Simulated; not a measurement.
PBE against PBE0 for Al(OiPr)3, multiplicity 1. Each level is taken at its own relaxed geometries (where no basis is named, def2-SVP; DFT functionals carry a dispersion term only where D3 is named).

The structure compared is the lowest at PBE0 among those that both levels reach and that pass the checks made (modes over 15 cm⁻¹, clear bonding, no singlet with degenerate open orbitals and, where defined, T1 under 0.022 for singlets or 0.03 for open shells and <S²> within 0.1 of the pure value). Its geometry at PBE0:

```xyz
34

Al    -0.0007    -0.0013     0.0003
O     -0.9723    -0.5098     1.2951
C     -0.7697    -0.6717     2.6765
C     -0.4347     0.6612     3.3293
C      0.2954    -1.7250     2.9427
H     -1.7271    -1.0328     3.0976
H      0.5216     1.0463     2.9378
H     -0.3443     0.5631     4.4221
H     -1.2219     1.4002     3.1157
H      0.0249    -2.6741     2.4554
H      1.2678    -1.3918     2.5431
H      0.4135    -1.9148     4.0208
O     -0.6419     0.0599    -1.5694
C     -1.8950    -0.2284    -2.1365
C     -2.9663     0.6881    -1.5645
C     -2.2408    -1.6989    -1.9548
H     -1.8074    -0.0246    -3.2206
H     -3.0868     0.5040    -0.4838
H     -3.9397     0.5231    -2.0518
H     -2.6850     1.7423    -1.7094
H     -1.4460    -2.3335    -2.3757
H     -2.3455    -1.9353    -0.8827
H     -3.1862    -1.9555    -2.4574
O      1.6126     0.4466     0.2754
C      2.6644     0.8999    -0.5390
C      2.3082     2.2309    -1.1844
C      3.0386    -0.1556    -1.5690
H      3.5348     1.0591     0.1257
H      1.4478     2.1063    -1.8630
H      3.1506     2.6340    -1.7676
H      2.0404     2.9700    -0.4139
H      3.2876    -1.1050    -1.0708
H      2.1942    -0.3326    -2.2561
H      3.9088     0.1560    -2.1671
```
Charge 0, spin multiplicity 1.

```
quantity                                  PBE    PBE0  PBE − PBE0
-------------------------------------  ------  ------  ----------
mean C–C bond (Å)                       1.531   1.521      +0.010
mean C–H bond (Å)                       1.111   1.102      +0.008
mean O–Al bond (Å)                      1.716   1.697      +0.019
mean O–C bond (Å)                       1.422   1.405      +0.017
highest mode (cm⁻¹)                      3066    3156         -91
harmonic zero-point energy (kcal/mol)  180.23  186.31       -6.08
```

The ab initio and DFT runs are restricted. PBE started from a stationary point reached with GFN2-xTB; PBE0 started from a stationary point reached with GFN2-xTB. Only some starts were tried; other isomers or loose complexes may lie lower. Modes are matched by rank, not by symmetry. 

PBE0 is itself an approximate functional, so these are differences between two approximations. Differences are taken before rounding.
Bonds are judged by distance (1.2 times the sum of covalent radii, 1.32 for bridging hydrogen, 1.5 where pieces are held stiffly; atoms across a flat four-ring of two O, N, S or halogen bridges, and doubly bridged s-block atoms, are not joined).
